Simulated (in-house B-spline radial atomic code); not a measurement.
Ionisation energies along the 26-electron series, configuration [Ar] 3d8, as differences of self-consistent energies. NIST's values go from ground level to ground level; the uncertainty of those that are theory runs from under 0.1 % in few-electron ions to several per cent in heavy many-electron ones. Computed with a B-spline radial code for spherical atoms: non-relativistic Hartree-Fock, average of the configuration, point nuclei.

This level leaves out relativity, spin-orbit splitting included, which matters for heavy ions.

| ion | configuration after | ionisation energy (eV) | IE/(q+1)² (eV) | -ε less Coulomb ΔSCF (eV) | tabulated value (eV) | tabulated kind | computed minus tabulated (eV) |
| --- | --- | --- | --- | --- | --- | --- | --- |
| W48+ | [Ar] 3d7 | 4330.7 | 1.8037 | 3.4071 | 4309 | semi-empirical | 22 |
| Re49+ | [Ar] 3d7 | 4495.7 | 1.7983 | 3.4083 | 4468 | tabulated theory | 28 |
| Os50+ | [Ar] 3d7 | 4663.8 | 1.7931 | 3.4095 | 4635 | tabulated theory | 29 |
| Ir51+ | [Ar] 3d7 | 4834.8 | 1.788 | 3.4107 | 4806 | tabulated theory | 29 |
| Pt52+ | [Ar] 3d7 | ? | ? | ? | ? | tabulated theory | ? |
| Au53+ | [Ar] 3d7 | ? | ? | ? | ? | tabulated theory | ? |
| Hg54+ | [Ar] 3d7 | 5366.2 | 1.7739 | 3.4141 | 5335 | tabulated theory | 31 |
| Tl55+ | [Ar] 3d7 | ? | ? | ? | ? | tabulated theory | ? |
| Pb56+ | [Ar] 3d7 | 5735.5 | 1.7653 | 3.4162 | 5703 | tabulated theory | 33 |
| Bi57+ | [Ar] 3d7 | 5924.8 | 1.7612 | 3.4172 | 5892 | tabulated theory | 33 |
| Po58+ | [Ar] 3d7 | 6117.0 | 1.7573 | 3.4182 | 6084 | tabulated theory | 33 |
| At59+ | [Ar] 3d7 | 6312.3 | 1.7534 | 3.4192 | 6279 | tabulated theory | 33 |
| Rn60+ | [Ar] 3d7 | 6510.6 | 1.7497 | 3.4202 | 6476 | tabulated theory | 35 |
| Fr61+ | [Ar] 3d7 | 6711.9 | 1.7461 | 3.4211 | 6678 | tabulated theory | 34 |
| Ra62+ | [Ar] 3d7 | 6916.3 | 1.7426 | 3.422 | 6881 | tabulated theory | 35 |
| Ac63+ | [Ar] 3d7 | 7123.7 | 1.7392 | 3.4229 | 7088 | tabulated theory | 36 |
| Th64+ | [Ar] 3d7 | 7334.1 | 1.7359 | 3.4238 | 7299 | tabulated theory | 35 |
| Pa65+ | [Ar] 3d7 | 7547.5 | 1.7327 | 3.4247 | 7510 | tabulated theory | 38 |
| U66+ | [Ar] 3d7 | 7764.0 | 1.7296 | 3.4255 | 7730 | tabulated theory | 34 |
| Np67+ | [Ar] 3d7 | 7983.5 | 1.7265 | 3.4263 | 7950 | tabulated theory | 33 |

Question: Fill in the row of Pt52+.

Answer: ionisation energy (eV): 5008.9; IE/(q+1)² (eV): 1.7832; -ε less Coulomb ΔSCF (eV): 3.4119; tabulated value (eV): 4980; computed minus tabulated (eV): 29.

Question: Fill in the row of Au53+.

Answer: ionisation energy (eV): 5186.0; IE/(q+1)² (eV): 1.7785; -ε less Coulomb ΔSCF (eV): 3.413; tabulated value (eV): 5156; computed minus tabulated (eV): 30.

Question: Fill in the row of Tl55+.

Answer: ionisation energy (eV): 5549.3; IE/(q+1)² (eV): 1.7696; -ε less Coulomb ΔSCF (eV): 3.4152; tabulated value (eV): 5518; computed minus tabulated (eV): 31.

Timing: 40 timed runs behind this took 0.03 to 0.12 s of wall time each (median 0.05 s), on one thread (processor not recorded).
